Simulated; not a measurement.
Results of a calculation; reference values are marked as such.
All-electron atom: No XCII in [He] 2s1 2p6 3s1 4f1 (not the ground configuration).

Level of theory: scalar-relativistic Kohn-Sham, PBE, spin-unpolarised, spherical densities, point nucleus (a radial shooting solver on a logarithmic mesh with Libxc functionals).

Energy parts (hartree):
part                       energy
total                 -22570.5290
kinetic                30314.3797
electron-nucleus      -53872.6878
Hartree                 1191.0889
exchange-correlation    -203.3098

Orbitals (lengths in bohr, moments of r in powers of bohr; r(max) is where P^2 peaks):
| orbital | occ. | eigenvalue (hartree) | r(max) |
|---|---|---|---|
| 1s | 2 | -5918.835 | 0.006590 |
| 2s | 1 | -1439.841 | 0.04038 |
| 2p | 6 | -1217.838 | 0.03566 |
| 3s | 1 | -586.6667 | 0.1107 |
| 3p | 0 | -522.7456 | 0.1141 |
| 4s | 0 | -312.7331 | 0.2211 |
| 4f | 1 | -266.2626 | 0.1692 |

The highest occupied level is 4f at -7245.4 eV. The configuration is held as typed, so some empty levels lie below it. The density falls to 0.001 e/bohr^3 at r = 0.52 bohr. Summed over all electrons, <r^2> = 0.07493 bohr^2, which gives a Langevin (diamagnetic) susceptibility term of -0.0593 x 10^-6 cm^3/mol.

Timing: the calculation behind this took 0.07 s on one thread of Arm Neoverse V2. The host was shared with other jobs.
